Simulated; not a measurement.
Rg I, 111 electrons, occupied as [Rn] 5f14 6d10 7s1 (a chosen configuration; the ground configuration is not known). Calculated with a radial shooting solver on a logarithmic mesh with Libxc functionals: Dirac Kohn-Sham, PBE, spin-unpolarised, spherical densities, finite nucleus; Fermi nuclear charge, rms radius 6.05 fm (estimated from 0.836 A^(1/3) + 0.57 fm). Some entries of the table are withheld. Estimate them.

orbital,occ.,eigenvalue (eV),r(max) (bohr),<1/r> (bohr^-1)
1s1/2,2,-186712.0,0.005412,181.6
2s1/2,2,-37754.80,0.03526,48.51
2p1/2,2,-36794.19,0.02312,49.16
2p3/2,4,-26495.29,0.03495,28.44
3s1/2,2,-10079.55,0.1014,17.03
3p1/2,2,-9603.928,0.09223,17.09
3p3/2,4,-7120.267,0.1152,11.58
3d3/2,4,-6367.424,0.08712,11.48
3d5/2,6,-5937.956,0.09276,10.64
4s1/2,2,-2855.482,(1),7.246
4p1/2,2,-2622.200,0.2188,7.176
4p3/2,4,-1917.696,0.2609,5.303
4d3/2,4,-1552.809,0.2469,5.135
4d5/2,6,-1437.859,0.2577,4.837
4f5/2,6,-958.7030,(2),4.622
4f7/2,8,-925.0312,(3),4.511
5s1/2,2,-726.9441,0.4483,3.340
5p1/2,2,-623.1160,0.4525,3.240
5p3/2,4,-423.3692,0.5320,2.514
5d3/2,4,-271.6525,0.5508,2.309
5d5/2,6,-243.2097,0.5734,2.186
6s1/2,2,(4),0.8944,1.470
6p1/2,2,-88.0739,0.9411,1.356
5f5/2,6,-65.5155,(5),1.801
5f7/2,8,-59.6926,(6),1.753
6p3/2,4,-48.1560,1.139,1.037
7s1/2,1,-8.3909,2.160,0.4980
6d3/2,4,-8.1692,1.396,0.7435
6d5/2,6,-5.4457,1.492,0.6744
7p1/2,0,-2.3586,2.698,0.3613

Answer. 
(1) 4s1/2 r(max) (bohr): 0.2246
(2) 4f5/2 r(max) (bohr): 0.2110
(3) 4f7/2 r(max) (bohr): 0.2156
(4) 6s1/2 eigenvalue (eV): -124.7342
(5) 5f5/2 r(max) (bohr): 0.6211
(6) 5f7/2 r(max) (bohr): 0.6338

Cost: the calculation behind this needed 0.19 s on one thread (processor not recorded).
